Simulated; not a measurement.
The structure below was handed to an optimiser as a first guess. MoH, multiplicity 6.

```xyz
2

Mo    -0.0412    -0.0062    -0.9062
H      0.0412     0.0062     0.9062
```
Charge 0, spin multiplicity 6.

Calculation: B3LYP (VWN5)/def2-TZVP with def2 ECPs, unrestricted as run.

After 4 energy evaluations the energy has fallen by 1.04 kcal/mol and the intended bonds are there. The end point (C∞v): minimum.

Final geometry:
```xyz
2

Mo    -0.0391    -0.0059    -0.8592
H      0.0391     0.0059     0.8592
```

No other multiplicity that converged ends lower. At the end point <S²> = 8.77. Spin–orbit coupling is left out, which matters for heavy atoms. Bonds are judged by distance (1.2 times the sum of covalent radii, 1.32 for bridging hydrogen, 1.5 where pieces are held stiffly; atoms across a flat four-ring of two O, N, S or halogen bridges, and doubly bridged s-block atoms, are not joined).
